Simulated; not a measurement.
`O[SiH](O)O[SiH2]F` + `O[SiH](O)C[SiH](O)Cl` → `O[SiH](O)C[SiH2]F` + `O[SiH](O)O[SiH](O)Cl`  (redistribution)

Calculated with an electronic-structure code (gas phase, PBE0-D4/def2-TZVP geometries, no zero-point term in ΔE). CBS: MP2 limit from def2 TZ/QZ plus the TZ coupled-cluster correction, frozen cores. DFT in def2-TZVPP. One conformer a species, not always the lowest.

```
          level  ΔE (kcal/mol)
         PBE-D4            2.3
        ωB97X-V            2.1
CCSD/def2-TZVPP            2.3
  HF/def2-QZVPP            1.2
```

What does CCSD(T)/CBS give? (Best estimate.)

Computed: +2.5 kcal/mol. The listed levels differ from it by -0.2, -0.4, -0.2, -1.3 kcal/mol.

Largest T1 diagnostic among the species: 0.012.

In def2-TZVPP, CCSD(T) changes the Hartree–Fock value by +1.4 kcal/mol (the triples alone add +0.3 kcal/mol) and MP2 changes it by +1.8 kcal/mol.

CCSD(T)/CBS has its own doubt, a few kJ/mol and more with outer-core shells, so smaller differences from it don't rank the levels.

Wall time of a run on species here: PBE0-D4/def2-TZVP vibrational analysis, 99 s. It ran on 4 threads (processor not recorded). Development build of the program.
